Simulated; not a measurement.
Consider the cleavage of the Sn–Si bond: `[CH3][SnH]([F])[SiH2]F` + ethanol → `CC[O][SnH]([CH3])[F]` + `F[SiH3]`.

Isolated molecules relaxed with PBE0-D4/def2-TZVP; ΔE leaves out vibrations. CCSD(T)/CBS is the MP2 limit (def2-TZVPP, def2-QZVPP) plus CCSD(T) − MP2 in def2-TZVPP, frozen cores. This one scheme is used for every species. DFT in def2-TZVPP. B3LYP here is the variant with VWN-RPA as its local correlation; programs differ in this. Elements past krypton have def2 core potentials. For Sn outer-core shells are correlated without core-valence functions, which leaves a few kJ/mol of doubt a bond. One conformer a species, not always the lowest.

CCSD(T)/CBS gives -23.8 kJ/mol.

**Question.** Another level gave -24.0 kJ/mol. Which?
A. CCSD(T)/def2-TZVPP
B. ωB97M-V/def2-TZVPP
C. B3LYP/def2-TZVPP
D. SCS-MP2/def2-TZVPP

**Answer.** A. CCSD(T)/def2-TZVPP -24.0, B3LYP -12.6, SCS-MP2/def2-TZVPP -30.7, ωB97M-V -17.6 kJ/mol.

Largest T1 diagnostic among the species: 0.013.

The D4 term adds −4.1 kJ/mol with B3LYP and −2.3 kJ/mol with PBE0; it sums over pairs of atoms, weighted by their polarisabilities, and B3LYP, whose exchange is more repulsive, gets the larger term.

CCSD(T)/CBS has its own doubt, a few kJ/mol and more with outer-core shells, so smaller differences from it don't rank the levels.

Wall-clock times of runs on species here (5 to 15 atoms): PBE0-D4/def2-TZVPP single point (4 runs), 0.55 to 9 s each on 2 threads, plus one NVIDIA H100 GPU for one of the runs; PBE0-D4/def2-TZVP vibrational analysis (2 runs), 7.5 to 63 s each on 2 threads. The processor was AMD EPYC 7R13 (where recorded). Some hosts and some GPUs were shared with other jobs. The program was a development build.
